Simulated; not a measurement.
Input:

Input:
```yaml
crystal:
  periodic: [false, false, false]
  atoms:
    - {symbol: Te, position_ang: [-0.00000000, 0.00000000, -0.00000000]}
    - {symbol: H, position_ang: [1.73838604, 0.01355639, 0.01815586]}
    - {symbol: H, position_ang: [-1.73838604, -0.01355639, -0.01815586]}
    - {symbol: H, position_ang: [-0.01350383, 1.73847378, -0.00509791]}
    - {symbol: H, position_ang: [0.01350383, -1.73847378, 0.00509791]}
    - {symbol: H, position_ang: [-0.01819499, 0.00495645, 1.73843142]}
    - {symbol: H, position_ang: [0.01819499, -0.00495645, -1.73843142]}
basis:
  gaussian:
    orbitals: def2-SVPD
magnetization: {spin_polarized: false}
correlation: {method: ccsd_t, electrons: outside_noble_gas}
output: {forces: true}
```

### Question
Which total energy does the run end on?

### Answer
-270.45385 Eh (CCSD(T)/def2-SVPD). The basis has 83 functions.
